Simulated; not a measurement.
**Telling isomers of C2H7GaSi apart by their spectra**

These gas-phase data were calculated for one isomer of C2H7GaSi at PBE0-D3(BJ)/def2-SVP (harmonic, unscaled wavenumbers; equilibrium rotational constants with average atomic masses):

| Quantity | Value |
| --- | --- |
| rotational constants | 5.408, 1.576, 1.311 GHz |
| all wavenumbers above 1500 cm⁻¹ | 3155, 3155, 3148, 3148, 3048, 3047, 2124 |

Candidates:

(1) `C[SiH](C)[Ga]`, a singlet
(2) `C[SiH2][CH2][Ga]`, a singlet

Question: Assign the data to one candidate and say why.

Answer: Candidate (1). 1 mode lies between 2000 and 2380 cm⁻¹, one for each Si–H bond, while (2) has 2.

The same quantities for all candidates:

```
     rotational constants (GHz)               wavenumbers above 1500 cm⁻¹  E above the lowest, PBE0-D3(BJ)/def2-SVP (kcal/mol)
(1)         5.408, 1.576, 1.311  3155, 3155, 3148, 3148, 3048, 3047, 2124                                                  2.5
(2)          16.71, 1.112, 1.07  3163, 3162, 3097, 3055, 3025, 2189, 2184                                                  0.0
```

Each candidate is one conformer. Programs: an electronic-structure code.

Time and hardware: 4 timed runs behind this (inputs of 11 atoms) needed 19 s to 2.6 min of wall time each, on 2 threads of Arm Neoverse V1. Launch command: `dft run input.yaml --threads 2 --pin off --max-ram 4350MiB --events-out events.jsonl --progress --plain --runs-dir runs`. The hosts were shared, so the times are rough. The program was a development build.
